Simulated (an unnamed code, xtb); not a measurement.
One start relaxed at several levels (xtb for GFN2-xTB, else the unnamed code in def2-TZVP; correlated levels with the program's default frozen cores; the unnamed code runs unrestricted): AlHF, start shape: bent 90.

```xyz
3

Al    -0.2488    -0.4743    -0.5900
H      0.0325     1.0524    -0.5745
F      0.2163    -0.5780     1.1645
```
Charge 0, spin multiplicity 2.

Bonds are judged by distance (1.2 times the sum of covalent radii, 1.32 for bridging hydrogen, 1.5 where pieces are held stiffly; atoms across a flat four-ring of two O, N, S or halogen bridges, and doubly bridged s-block atoms, are not joined).

The multiplicity alone is fixed; the levels may sit in different spatial states.

| level | first stationary point | lowering from it (kcal/mol) | final structure | point group | Al–F bonds (Å) | Al–H bonds (Å) | lowest mode (cm⁻¹) | rough cost (core-s, shared machine) |
|---|---|---|---|---|---|---|---|---|
| GFN2-xTB | minimum | 0.0 | same bonds, bent, 117° | Cs | 1.654 | 1.573 | 367 | - |
| HF | minimum | 0.0 | same bonds, bent, 116° | Cs | 1.634 | 1.589 | 640 | 10 |
| r2SCAN0 | minimum | 0.0 | same bonds, bent, 115° | Cs | 1.646 | 1.600 | 587 | 50 |
| MP2 | minimum | 0.0 | same bonds, bent, 116° | Cs | 1.661 | 1.590 | 602 | 30 |
| CCSD(T) | minimum | 0.0 | same bonds, bent, 116° | Cs | 1.658 | 1.600 | 586 | 400 |

GFN2-xTB: This xTB method has no spin polarisation; the multiplicity only sets the occupations.
HF, r2SCAN0: At the end point <S²> = 0.76.
MP2, CCSD(T): At the end point <S²> of the reference = 0.76.
